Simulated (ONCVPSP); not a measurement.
## Building the ONCV potential for Fm (LDA (Perdew-Zunger), scalar-relativistic).

ONCVPSP 4.0.1 input, shortened (lines: element, Z, core and valence counts, functional; n l f; lmax; l rc ep ncon nbas qcut; lloc lpopt rc5 dvloc0; l nproj debl; icmod fcfact rcfact), LDA (Perdew-Zunger), scalar-relativistic:

```
  Fm 100.00   13    3        3      upf
    1    0    2.00
    2    0    2.00
    2    1    6.00
    3    0    2.00
    3    1    6.00
    3    2   10.00
    4    0    2.00
    4    1    6.00
    4    2   10.00
    4    3   14.00
    5    0    2.00
    5    1    6.00
    5    2   10.00
    5    3   12.00
    6    0    2.00
    6    1    6.00
    3
    0    1.50    0.00    4    7    4.10
    1    2.60    0.00    4    7    4.20
    2    2.85    0.06    4    7    3.20
    3    1.50    0.00    3    7   11.60
    3    5    1.50    0.00
    0    1    2.50
    1    2    3.10
    2    2    1.90
    3    0    1.10
    0    0.00    0.00
```

In the p channel the program set the typed energies aside and used -1.469, 0.050 Ha. In the d channel the program set the typed energies aside and used -0.487, 1.413 Ha.

Question: Estimate the cutoffs (Ha) at which the residual kinetic energy of the hardest occupied pseudo-wave falls to 1 and 0.1 mHa per electron.

Answer: 53 Ha and 66 Ha.

Question: What does a ghost test show?

Answer: Ghosts flagged at negative energy: s at -257.4 eV, d at -202.2 eV, p at -30.2 eV; no localised positive-energy state flagged. A true bound ghost makes a file unfit for plane-wave use.

Its largest configuration-test error is +99 meV (5f11 6s2 6p6). 3 of 4 tests not solved or not reliable.

The ONCVPSP run behind this took 3.1 s (wall time) on one thread (processor not recorded). Command: `oncvpsp.x < Fm.dat > Fm.out`.
